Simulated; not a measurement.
Reactions of AlH5OSi (`[AlH2][O][SiH3]`).

Isolated molecules relaxed with PBE0-D4/def2-TZVP; ΔE leaves out vibrations. CCSD(T)/CBS adds triple-zeta CCSD(T) − MP2 to the extrapolated MP2 energy (def2 sets, frozen cores). This one scheme is used for every species, atoms too. DFT in def2-TZVPP. Open shells (•) are unrestricted, without spin–orbit coupling. def2 core potentials past Kr. For Ge, In, Sn outer-core shells are correlated without core-valence functions, so the limit isn't a true one: a few kJ/mol of doubt a bond, and 10 to 20 or more in all where bonds break to atoms. Scalar relativity is left out up to krypton. One conformer a species, not always the lowest. Close contacts that the SMILES don't draw, and that count in the energies: Al···F 2.08 Å in `C=C(F)[SiH2][O][AlH2]`; S···Al 2.50 Å in `[AlH2][O]CS[SiH3]`.

| reaction | HF/CBS(def2) (kJ/mol) | PBE-D4 (kJ/mol) |
| --- | --- | --- |
| `[AlH2][O][SiH3]` + `C=C(F)C(F)F` → `C=C(F)[SiH2][O][AlH2]` + `FCF` | -26 | -42 |
| `[AlH2][O][SiH3]` + H• → `[AlH][O][SiH3]`• + H₂ | -63 | -96 |
| `[AlH2][O][SiH3]` → `O[SiH2][AlH2]` | 197 | 149 |
| `[AlH2][O][SiH3]` + `OCS[SiH3]` → `[AlH2][O]CS[SiH3]` + `O[SiH3]` | 32 | -8 |
| `[AlH2][O][SiH3]` + `C=C[CH2][InH][Cl]` → `[AlH2][InH][Cl]` + `C=CCO[SiH3]` | 185 | 172 |
| `[AlH2][O][SiH3]` + `FC1=CCC1` → `[F][AlH][O][SiH3]` + `C1=CCC1` | -252 | -231 |
| `[AlH2][O][SiH3]` + `[OH]`• → `[AlH][O][SiH3]`• + H₂O | -78 | -176 |
| `[AlH2][O][SiH3]` + `BS[SiH2]C` → `C[SiH2][AlH][O][SiH3]` + `BS` | 63 | 39 |
| `[AlH2][O][SiH3]` + `N[SiH2][GeH3]` → `[AlH2][NH][SiH2][GeH3]` + `O[SiH3]` | 71 | 47 |
| `[AlH2][O][SiH3]` + `[SiH3][SnH3]` → `[SiH3][SnH2][SiH3]` + `[OH][AlH2]` | 111 | 53 |

Give the CCSD(T)/CBS values in the same order. (Best estimate.)

The calculation gave: -47, -87, 175, 3, 196, -258, -155, 54, 53, 73 kJ/mol.

Largest T1 diagnostic: 0.015, for `BS`.

Wall-clock times of runs on species here (2 to 14 atoms): PBE-D4/def2-TZVPP single point (26 runs), 0.1 to 6.5 s each on 2 to 4 threads; PBE0-D4/def2-TZVPP single point (26 runs), 0.05 to 6 s each on 2 to 4 threads; CCSD(T)/def2-TZVPP single point (26 runs), 0.1 s to 7.1 min each on 2 to 4 threads, plus one NVIDIA H100 GPU for 2 of the runs; PBE0-D4/def2-TZVP vibrational analysis (23 runs), 0.15 s to 5 min each on 2 to 4 threads. They ran on various AMD EPYC, Arm Neoverse and Intel Xeon processors (where recorded). Some hosts and some GPUs were shared with other jobs. The program was a development build.
